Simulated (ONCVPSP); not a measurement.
## Pseudopotential generation for neodymium (Nd): ONCV, PBE, scalar-relativistic.

ONCVPSP 4.0.1 was run on this input:

```
# ATOM AND REFERENCE CONFIGURATION
# atsym  z   nc   nv     iexc    psfile
  Nd 60.00    9    3        4      upf
#
#   n    l    f
    1    0    2.00
    2    0    2.00
    2    1    6.00
    3    0    2.00
    3    1    6.00
    3    2   10.00
    4    0    2.00
    4    1    6.00
    4    2   10.00
    4    3    4.00
    5    0    2.00
    5    1    6.00
#
# PSEUDOPOTENTIAL AND OPTIMIZATION
# lmax
    3
#
#   l,   rc,      ep,       ncon, nbas, qcut
    0    2.20    0.00    3    7    5.10
    1    2.55    0.00    3    8    4.60
    2    2.55    0.18    3    7    3.60
    3    1.60    0.00    3    8   10.20
#
# LOCAL POTENTIAL
# lloc, lpopt,  rc(5),   dvloc0
    4    4    1.15    0.00
#
# VANDERBILT-KLEINMAN-BYLANDER PROJECTORs
# l, nproj, debl
    0    3    2.10
    1    2    2.20
    2    2    2.70
    3    1    3.90
#
# MODEL CORE CHARGE
# icmod, fcfact, rcfact
    3    1.50    1.45
#
# LOG DERIVATIVE ANALYSIS
# epsh1, epsh2, depsh
   -3.00    5.00    0.02
#
# OUTPUT GRID
# rlmax, drl
    6.00    0.01
#
# TEST CONFIGURATIONS
# ncnf
    4
# nvcnf
#   n    l    f
    4
    4    3    4.00
    5    0    2.00
    5    1    6.00
    6    0    2.00
#
    4
    4    3    4.00
    5    0    2.00
    5    1    6.00
    6    0    1.00
#
    3
    4    3    3.00
    5    0    2.00
    5    1    6.00
#
    5
    4    3    4.00
    5    0    2.00
    5    1    6.00
    5    2    1.00
    6    0    1.00
#
```

Command:

```bash
oncvpsp.x < Nd.dat > Nd.out
```

Resulting log (shortened: citation, most of the input echo, consistency checks and plot data are left out):

```
[... start of the log left out ...]
   4   1  6.0000   -8.52032069
   4   2 10.0000   -4.50410251
   4   3  4.0000   -0.28104706   -0.28019935    8.48D-04
   5   0  2.0000   -1.70631656   -1.70659131   -2.75D-04
   5   1  6.0000   -1.03057301   -1.03094618   -3.73D-04
   6   0  1.0000   -0.30128733   -0.30133971   -5.24D-05

    Total energies and differences
      AE_ref= -9.62337475D+03  AE_tst= -9.62377116D+03  dif= -3.96D-01
      PS_ref= -5.63223711D+01  PS_tst= -5.67189109D+01  dif= -3.97D-01
      PSP excitation error=  1.26D-04

Test configuration 3

   n   l     f        eae           eps        diff
   1   0  2.0000-1596.16804865
   2   0  2.0000 -259.11780044
   2   1  6.0000 -231.74043302
   3   0  2.0000  -57.12850911
   3   1  6.0000  -48.49611861
   3   2 10.0000  -36.52426469
   4   0  2.0000  -12.26811252
   4   1  6.0000   -9.43552955
   4   2 10.0000   -5.40785391
   4   3  3.0000   -1.13125752   -1.10393968    2.73D-02
   5   0  2.0000   -2.47858076   -2.48486007   -6.28D-03
   5   1  6.0000   -1.76578869   -1.76996719   -4.18D-03

    Total energies and differences
      AE_ref= -9.62337475D+03  AE_tst= -9.62254977D+03  dif=  8.25D-01
      PS_ref= -5.63223711D+01  PS_tst= -5.55100728D+01  dif=  8.12D-01
      PSP excitation error=  1.27D-02

Test configuration 4

sratom123: lschfb convergence ERROR n,l,iter=   4   3   4
```

The run stopped because the all-electron bound-state solver failed for one shell.

The run took about 3.2 s on one core of a shared server CPU.
